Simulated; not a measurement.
BF₃H₆OSi₂ (`F[B-](F)(F)[O+]([SiH3])[SiH3]`). Total charge 0; spin multiplicity 1.

Cartesian coordinates in Å:
```
F -2.002 -0.957 -0.703
B -0.698 -1.062 -1.068
F -0.123 -2.255 -0.827
F -0.365 -0.480 -2.248
O 0.056 -0.011 0.055
Si 1.409 0.831 -0.546
Si -0.755 0.154 1.542
H 2.266 -0.145 -1.242
H 0.946 1.924 -1.422
H 2.076 1.379 0.658
H -1.134 -1.197 1.991
H -1.915 1.049 1.361
H 0.239 0.771 2.450
```

(1) List the harmonic frequencies (cm⁻¹, unscaled) at PBE0-D4/def2-TZVP. (Best estimate.)

Results:

(1) The program gave: 15, 96, 125, 147, 159, 173, 286, 303, 315, 481, 483, 508, 648, 668, 693, 722, 790, 879, 902, 941, 950, 955, 962, 981, 998, 1294, 1307, 2250, 2261, 2281, 2285, 2303, 2305.

Wall times of runs on this molecule (13 atoms): PBE0-D4/def2-TZVP relaxation, 66 s; PBE0-D4/def2-TZVP vibrational analysis, 6.3 min. They ran on 4 threads of Arm Neoverse V1. The hosts were shared, and the program was a development build.
